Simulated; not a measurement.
Program: an electronic-structure code. Geometries: PBE0-D4/def2-TZVP. ΔE: electronic, gas phase. CBS: MP2 limit from def2 TZ/QZ plus the TZ coupled-cluster correction, frozen cores. This one scheme is used for every species. Functionals use def2-TZVPP.

`FC1C(F)(F)C1(F)F` + H₂ → `F[C@H]1[C@H](F)C1(F)F` + H–F  (hydrogenolysis of a C–F bond)

CCSD(T)/CBS gives -109.9 kJ/mol.

Question: Another level gave -96.1 kJ/mol. Which?
A. MP2/def2-TZVPP
B. BHLYP/def2-TZVPP
C. revPBE/def2-TZVPP
D. r2SCAN-D4/def2-TZVPP

Answer: C. revPBE -96.1, r2SCAN-D4 -89.3, BHLYP -105.2, MP2/def2-TZVPP -111.1 kJ/mol.

Largest T1 diagnostic among the species: 0.012.

From BLYP to BHLYP (50 % exact exchange), in def2-TZVPP and without D4, ΔE moves by −10.6 kJ/mol. At CCSD(T), def2-SVP lies +24.9 kJ/mol from the extrapolated value and def2-TZVPP +5.3 kJ/mol.

CCSD(T)/CBS has its own doubt, a few kJ/mol and more with outer-core shells, so smaller differences from it don't rank the levels.

Wall-clock times of runs on species here: CCSD(T)/def2-TZVPP single point (4 runs), 0.1 s to 8.6 min each. They ran on 2 to 4 threads of Arm Neoverse V1 (where recorded). Some shared hosts; development build.
